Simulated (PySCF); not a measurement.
## Correlation energy of Tc (technetium, neutral)

[Kr] 4d5 5s1 5p1, high-spin 8P determinant (an excited configuration). Computed with PySCF 2.14 in def2-TZVPPD with the def2 core potential (28 electrons), with scalar relativity through the core potential. Frozen: 4s2 4p6; 7 electrons correlated.

```
  level  correlation energy (mhartree)
   CCSD                         -91.70
    (T)                          -1.70
CCSD(T)                         -93.40
```

Diagnostics: T1 = 0.0085, D1 = 0.0280, largest double amplitude 0.034.

Cost of the coupled-cluster step: of the order of 3 core-seconds, for 7 correlated electrons.
